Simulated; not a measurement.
The mean radii <r> (bohr) of the occupied orbitals of an atom or ion are listed with their occupations. Method: Dirac Kohn-Sham, PBEsol, spin-unpolarised, spherical densities, finite nucleus; Fermi nuclear charge, rms radius of each element as measured or else 0.836 A^(1/3) + 0.57 fm; computed with a radial shooting solver on a logarithmic mesh with Libxc functionals.

| orbital | occ. | <r> |
|---|---|---|
| 1s1/2 | 2 | 0.01345 |
| 2s1/2 | 2 | 0.05563 |
| 2p1/2 | 2 | 0.04495 |
| 2p3/2 | 4 | 0.05531 |
| 3s1/2 | 2 | 0.1449 |
| 3p1/2 | 2 | 0.1359 |
| 3p3/2 | 4 | 0.1546 |
| 3d3/2 | 4 | 0.1332 |
| 3d5/2 | 6 | 0.1387 |
| 4s1/2 | 2 | 0.3147 |
| 4p1/2 | 2 | 0.3126 |
| 4p3/2 | 4 | 0.3494 |
| 4d3/2 | 4 | 0.3457 |
| 4d5/2 | 6 | 0.3567 |
| 4f5/2 | 6 | 0.3448 |
| 4f7/2 | 8 | 0.3502 |
| 5s1/2 | 2 | 0.6537 |
| 5p1/2 | 2 | 0.6789 |
| 5p3/2 | 4 | 0.7581 |
| 5d3/2 | 4 | 0.8465 |
| 5d5/2 | 6 | 0.8746 |
| 6s1/2 | 2 | 1.440 |
| 6p1/2 | 2 | 1.608 |
| 6p3/2 | 4 | 1.848 |
| 5f5/2 | 1.71429 | 1.380 |
| 5f7/2 | 2.28571 | 1.424 |
| 7s1/2 | 1 | 3.689 |
| 6d3/2 | 0.4 | 2.827 |
| 6d5/2 | 0.6 | 2.972 |

Name the element and its charge. Open shells, if any, are shared by 2j + 1.

Answer. Z = 93, neptunium, charge +1: Np+ in [Rn] 5f4 6d1 7s1. The 1s radius gives Z: for a bare nucleus <r> = (2 gamma + 1)/(2Z) with gamma = sqrt(1 - (Z/c)^2), 0.01327 bohr for Z = 93, and screening makes it slightly larger (0.01345 here). The occupations add up to 92, and the charge is Z minus that.

Cost: the run behind this took 0.46 s (wall time) on one thread (processor not recorded).
